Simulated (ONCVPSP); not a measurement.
## arsenic (As): ONCV pseudisation with PBE, scalar-relativistic reference atom.

ONCVPSP 4.0.1 input, shortened (lines: element, Z, core and valence counts, functional; n l f; lmax; l rc ep ncon nbas qcut; lloc lpopt rc5 dvloc0; l nproj debl; icmod fcfact rcfact), PBE, scalar-relativistic:

```
  As 33.00    6    1        4      upf
    1    0    2.00
    2    0    2.00
    2    1    6.00
    3    0    2.00
    3    1    6.00
    3    2   10.00
    4    0    2.00
    2
    0    1.15    0.00    4    8    5.50
    1    1.05    0.11    4    7    8.70
    2    1.30    0.09    3    7    6.60
    4    5    1.00    2.00
    0    2    0.60
    1    2    0.90
    2    3    2.00
    1    0.20    0.00
```

Problem. Does the generator finish with these settings?

Solution. No. ONCVPSP 4.0.1 stopped with "optimize: ERROR ps0norm > uunorm, code will stop": the continuity conditions at rc already need more norm inside rc than the all-electron wave has, so norm conservation cannot be met. It happened in the s channel.

Run time: the ONCVPSP run behind this lasted 0.19 s of wall time on one thread (processor not recorded).
